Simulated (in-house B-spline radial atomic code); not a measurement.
Fr. Computed with a B-spline radial atomic code. Model: non-relativistic spherical atom: semilocal Troullier-Martins pseudo-atom, one channel per l, against all electrons, high spin, G0W0 and RPA with empty states to l = 8, local potential for every l without a channel, a model core (radius 0 = none) keeps its share of the functional.

The core holds an angular momentum without a channel of its own, so the local potential lets valence electrons into it.

Without relativity these are model numbers for so heavy an element.

What the tables leave out is listed at the end.

The pseudopotential gives back the lowest level of each angular momentum of its own functional in the configuration it was made in; a second state of the same l is only approximately right. Exact exchange, RPA and GW see the smooth pseudo-orbitals and miss the exchange with the core, for which the functional's share stands in. The column with an uncorrelated core keeps all orbitals and exact exchange, and so separates missing core correlation from pseudisation. Only the three outermost levels and the lowest empty one were computed. RPA here is direct RPA, with no exchange kernel, and its energies carry an (l + 1/2)⁻⁴ tail. A hybrid on a potential with a model core restores only its own semilocal share of the core's exchange.

Command:
```bash
python run_psgw.py task.json out
```
Settings (lengths in bohr, energies in hartree):
```
Z                      87
electrons              87
configuration          [Rn] 7s1
generated_in           [Rn] 7s1
functional             lda,vwn
core_shells            13
radius_factor          1
core_correction        False
ion_configuration      [Xe] 4f14 5d10 6s2 6p6
```

Run time, properties included: 110 s on 1 thread of Arm Neoverse N1, on a shared host.

Given: made with LDA VWN5; model core radius 0 bohr; local radius 2.005 bohr; mean-field start LDA VWN5.

Valence shells of the generating configuration: 6s, 6p, 7s.

Channel: s 1.774, p 2.002, d 3.311 (radii in bohr).

Computed: largest level miss in the spin-unpolarised generating configuration 0.02 eV; valence RPA correlation energy pseudo -0.40422 hartree; all-electron RPA polarisability, core included 265.82 bohr³; pseudo-atom RPA polarisability 260.88 bohr³; ionisation by mean-field all-electron 3.8039 eV; ionisation by mean-field pseudo minus all 0.033 eV; ionisation by RPA all-electron 4.0312 eV.

```
          level  occupied  mean-field all-electron (eV)  mean-field pseudo minus all (eV)  G0W0 all-electron (eV)  G0W0 uncorrelated core minus all (eV)  G0W0 pseudo minus all (eV)  exchange self-energy all-electron (eV)  exchange self-energy pseudo (eV)
          7s up         1                       -2.2225                             -0.02                 -3.8094                                  0.045                      -0.037                                 -5.1202                           -4.7108
7s down (empty)         0                       -1.8137                            -0.019                 -0.7742                                  0.039                      -0.017                                -0.93023                           -0.5134
```

What is the valence RPA correlation energy all-electron orbitals?

-0.36553 hartree.

What is the ionisation by RPA pseudo minus all?

0.03 eV.

Given: mean-field start PBE0.

Computed: valence RPA correlation energy all-electron orbitals -0.33311 hartree; valence RPA correlation energy pseudo -0.37025 hartree; all-electron RPA polarisability, core included 243 bohr³; pseudo-atom RPA polarisability 237.51 bohr³; ionisation by mean-field pseudo minus all 0.036 eV; ionisation by RPA all-electron 3.8962 eV.

```tsv
level	occupied	mean-field all-electron (eV)	mean-field pseudo minus all (eV)	G0W0 all-electron (eV)	G0W0 uncorrelated core minus all (eV)	G0W0 pseudo minus all (eV)	exchange self-energy all-electron (eV)	exchange self-energy pseudo (eV)
7s up	1	-2.4733	-0.024	-3.8426	0.046	-0.022	-4.8108	-4.4792
7s down (empty)	0	-1.0004	-0.014	-0.47448	0.046	0.002	-0.87719	-0.48593
```

What is the ionisation by mean-field all-electron?

3.5995 eV.

What is the ionisation by RPA pseudo minus all?

0.03 eV.

Given: mean-field start Hartree-Fock.

Computed: valence RPA correlation energy all-electron orbitals -0.26604 hartree; valence RPA correlation energy pseudo -0.29824 hartree; all-electron RPA polarisability, core included 190.17 bohr³; ionisation by mean-field all-electron 3.2022 eV; ionisation by RPA all-electron 3.6726 eV; ionisation by RPA pseudo minus all 0.03 eV.

```tsv
level	occupied	mean-field all-electron (eV)	mean-field pseudo minus all (eV)	G0W0 all-electron (eV)	G0W0 uncorrelated core minus all (eV)	G0W0 pseudo minus all (eV)	exchange self-energy all-electron (eV)	exchange self-energy pseudo (eV)
7s up	1	-3.2157	-0.041	-3.7611	0.038	-0.02	-4.334	-4.1206
6p down	1	-17.082	-0.069	-17.525	0.333	0.161	-19.388	-15.816
6p up	1	-17.117	-0.074	-17.552	0.327	0.152	-19.34	-15.804
```

What is the pseudo-atom RPA polarisability?

184.41 bohr³.

What is the ionisation by mean-field pseudo minus all?

0.04 eV.

Among the listed levels the largest G0W0 shift of the pseudo-atom is +0.16 eV, for 6p down on the Hartree-Fock start, while leaving the core uncorrelated moves that level by +0.33 eV. The rest, -0.17 eV, comes from pseudisation and the lost core exchange. Not in the tables (levels of low weight, unsolved or above zero; the highest and the empty levels are kept at any weight): on LDA the G0W0 levels 6p down (pseudo minus all -0.02 eV, weights 0.14 and 0.14), 6p up (pseudo minus all -1.23 eV, weights -1.08 and -0.51); on PBE0 the G0W0 levels 6p down (pseudo minus all +0.55 eV, weights 0.43 and 0.05), 6p up (pseudo minus all -0.06 eV, weights 0.43 and 0.41).
